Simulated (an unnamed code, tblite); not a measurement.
Forces on [RuCp(C6H5OH)]+ (C₁₁H₁₁ORu⁺) at its PBE-D4/def2-SVP geometry. Total charge 1; singlet.

In the def2 sets Ru takes a core potential; there is no spin–orbit coupling. The xTB rows come from tblite.

GFN2-xTB (tblite), largest force 0.64 eV/Å:

```xyz
24
positions Å, forces eV/Å
Ru    0.026    0.227    0.001   -0.074   -0.079   -0.022
C     0.169    2.369   -0.386   -0.183   -0.184   -0.156
C    -1.201    2.031   -0.092    0.194   -0.162   -0.222
C    -1.658    1.109   -1.100    0.299    0.070    0.108
C    -0.573    0.874   -2.012    0.057    0.095    0.294
C     0.558    1.650   -1.572   -0.247   -0.047    0.194
H     0.800    3.060    0.187   -0.341   -0.154   -0.370
H    -1.796    2.418    0.745    0.207   -0.017   -0.496
H    -2.659    0.662   -1.160    0.384    0.355   -0.086
H    -0.602    0.221   -2.894   -0.053    0.453    0.268
H     1.539    1.698   -2.063   -0.504    0.138    0.103
C    -0.308   -2.030    0.283    0.019    0.253    0.123
O    -1.148   -2.885   -0.315    0.590   -0.019   -0.252
C    -0.813   -1.286    1.398    0.170    0.193    0.139
C     0.039   -0.392    2.115   -0.019    0.044   -0.168
C     1.387   -0.183    1.689   -0.126   -0.052   -0.130
C     1.870   -0.855    0.525   -0.163    0.101   -0.025
C     1.017   -1.752   -0.191    0.035    0.045    0.097
H    -0.717   -3.320   -1.077   -0.310    0.066    0.258
H    -1.862   -1.431    1.692    0.512   -0.095   -0.035
H    -0.362    0.171    2.970    0.225   -0.374   -0.262
H     2.026    0.541    2.213   -0.203   -0.459   -0.101
H     2.885   -0.656    0.152   -0.372   -0.219    0.260
H     1.384   -2.241   -1.107   -0.092    0.047    0.482
```

PBE-D4/def2-TZVP (unnamed code), largest force 0.53 eV/Å:

```
Ru 0.001 0.010 -0.008
C 0.024 0.060 0.013
C -0.041 0.041 0.023
C -0.048 -0.015 -0.019
C -0.014 -0.009 -0.045
C 0.042 0.023 -0.035
H -0.200 -0.236 -0.180
H 0.199 -0.134 -0.266
H 0.330 0.131 0.028
H 0.010 0.201 0.294
H -0.313 -0.027 0.168
C 0.310 0.357 0.234
O -0.052 -0.150 -0.148
C -0.026 -0.057 -0.020
C -0.007 0.013 0.035
C 0.010 0.013 0.010
C 0.030 0.003 -0.007
C -0.004 -0.035 -0.004
H -0.058 0.031 0.075
H 0.302 0.059 -0.084
H 0.117 -0.165 -0.265
H -0.196 -0.213 -0.163
H -0.310 -0.053 0.108
H -0.108 0.149 0.256
```

r2SCAN-D4/def2-TZVP (unnamed code), largest force 0.61 eV/Å:

```
Ru -0.026 0.036 -0.042
C -0.022 -0.015 -0.021
C 0.012 -0.007 -0.030
C 0.042 0.004 -0.002
C -0.006 0.030 0.039
C -0.028 0.002 0.015
H -0.336 -0.397 -0.300
H 0.334 -0.227 -0.445
H 0.555 0.221 0.047
H 0.019 0.337 0.494
H -0.528 -0.044 0.281
C 0.335 0.438 0.265
O 0.315 -0.096 -0.320
C 0.000 -0.081 -0.067
C 0.014 0.010 -0.030
C -0.031 -0.008 -0.035
C -0.035 0.029 0.012
C -0.053 -0.045 0.011
H -0.225 0.218 0.389
H 0.529 0.088 -0.156
H 0.203 -0.285 -0.458
H -0.339 -0.368 -0.283
H -0.537 -0.093 0.185
H -0.192 0.255 0.451
```

Wall-clock times with 24 atoms in the input: PBE-D4/def2-TZVP single point in the unnamed code, 11 s on 4 threads; r2SCAN-D4/def2-TZVP single point in the unnamed code, 17 s on 4 threads. They ran on Intel Xeon Platinum 8488C. The hosts were shared, and the unnamed code was a development build.
